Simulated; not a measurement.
`NC(F)[SeH]` + `CO[SiH](Cl)Cl` → `CO[Si](Cl)(Cl)[SeH]` + `NCF`  (formal exchange of groups at the Se–C bond)

Calculated with an electronic-structure code (gas phase, PBE0-D4/def2-TZVP geometries, no zero-point term in ΔE). CBS: MP2 limit from def2 TZ/QZ plus the TZ coupled-cluster correction, frozen cores. Functionals use def2-TZVPP. B3LYP here is the variant with VWN-RPA as its local correlation; programs differ in this. For Se outer-core shells are correlated without core-valence functions, which leaves a few kJ/mol of doubt a bond. Scalar relativity is left out up to krypton. One conformer a species, not always the lowest.

Q: Is it downhill or uphill in electronic energy at CCSD(T)/CBS, and by how much? (An estimate is asked.)

A: the program gave: Downhill: ΔE = -116.4 kJ/mol.

Q: What do these levels give: r2SCAN-D4, ωB97X-V, B2PLYP, PBE, r2SCAN, B3LYP, HF/def2-TZVPP, MP2/def2-TZVPP, CCSD/def2-TZVPP, CCSD(T)/def2-TZVPP, SCS-MP2/def2-QZVPP, HF/CBS(def2)? (Best estimate.)

A: The calculation gave: r2SCAN-D4 -111.4, ωB97X-V -111.6, B2PLYP -109.9, PBE -106.2, r2SCAN -110.3, B3LYP -105.1, HF/def2-TZVPP -111.6, MP2/def2-TZVPP -117.3, CCSD/def2-TZVPP -111.4, CCSD(T)/def2-TZVPP -111.0, SCS-MP2/def2-QZVPP -115.1, HF/CBS(def2) -110.8 kJ/mol.

Largest T1 diagnostic among the species: 0.011.

The D4 term adds −7.1 kJ/mol with B3LYP and −4.1 kJ/mol with PBE0; it sums over pairs of atoms, weighted by their polarisabilities, and B3LYP, whose exchange is more repulsive, gets the larger term. From PBE to PBE0 (25 % exact exchange), in def2-TZVPP and without D4, ΔE moves by −5.6 kJ/mol.

Wall-clock times of runs on species here (7 to 10 atoms): PBE0-D4/def2-TZVPP single point (4 runs), 1.1 to 5.5 s each on 2 to 4 threads, plus one NVIDIA H100 GPU for one of the runs; PBE0-D4/def2-TZVP vibrational analysis (3 runs), 32 s to 2.3 min each on 2 to 4 threads. They ran on various AMD EPYC, Arm Neoverse and Intel Xeon processors. The hosts and some GPUs were shared with other jobs. The program was a development build.
